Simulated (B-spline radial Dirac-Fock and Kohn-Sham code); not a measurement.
**The L3-M23M23 Auger spectrum of Lr³⁺**

System: lawrencium as Lr³⁺, [Rn] 5f14.

Calculated with a B-spline atomic structure program, using Dirac-Fock (average of configuration) total-energy differences with a finite nucleus, the Breit interaction including its frequency dependence, and self-energy and vacuum-polarisation corrections. The two-hole levels come from diagonalising the Coulomb interaction among the jj configurations; intensities are independent-particle Coulomb rates. Kinetic energies are from the vacuum level. Correlation and solid-state effects are left out.

| kinetic energy (eV) | J | leading jj holes (weight) | leading LS term (weight) | intensity (%) |
| --- | --- | --- | --- | --- |
| 7234.0 | 0 | M2M2 (1.00) | ³P0 (0.66) | 0.1 |
| 8864.7 | 2 | M2M3 (1.00) | ¹D2 (0.67) | 34.5 |
| 8878.4 | 1 | M2M3 (1.00) | ³P1 (1.00) | 15.0 |
| 10464.0 | 0 | M3M3 (1.00) | ¹S0 (0.66) | 12.0 |
| 10492.2 | 2 | M3M3 (1.00) | ³P2 (0.67) | 38.5 |

The strongest line, by its leading LS label ³P2, lies at 10492.2 eV. The mean weight of the leading component is 1.00 in jj and 0.73 in LS coupling, so jj labels describe these levels better.
